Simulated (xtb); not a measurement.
Input for xtb:
```
$ xtb mol.xyz --gfn 2 --chrg 1 --opt vtight --json

# file mol.xyz
5

O      0.74803789    -0.38302358     0.34878283
O     -0.39981430     0.13914417    -0.26362957
H      1.51849446    -0.27666844    -0.24702237
H     -0.71678411     0.90245151     0.38644076
H     -1.05038560    -0.54796929    -0.20037252
```

### Question
Estimate the total energy at the end of the optimisation that GFN2-xTB (xtb 6.7.1) returns for this input.

### Answer
-9.0502 Eh

### Question
What HOMO-LUMO gap does GFN2-xTB give?

### Answer
7.62 eV
